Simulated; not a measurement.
Np38+, 55 electrons, occupied as [Kr] 4d10 4f9 (the NIST ground configuration). All-electron calculation, Dirac Kohn-Sham, BLYP, spin-unpolarised, spherical densities, finite nucleus; open shells fill j = l - 1/2 first; Fermi nuclear charge, rms radius 5.7436 fm. Program: a radial shooting solver on a logarithmic mesh with Libxc functionals.

Spin-orbit splittings of the eigenvalues, e(l+1/2) - e(l-1/2), with zeta = 2 splitting/(2l+1) and mean radii in bohr:

shell,occ.,splitting (eV),zeta (eV),<r> j=l-1/2,<r> j=l+1/2
2p,6,4043,2695,0.04492,0.05528
3p,6,940.3,626.9,0.1355,0.1539
3d,10,190.2,76.08,0.1325,0.1379
4p,6,266.1,177.4,0.3031,0.3353
4d,10,51.09,20.44,0.3270,0.3360
4f,9,14.59,4.168,0.3128,0.3168

Run time: the run behind this took 0.15 s (wall time) on one thread (processor not recorded).
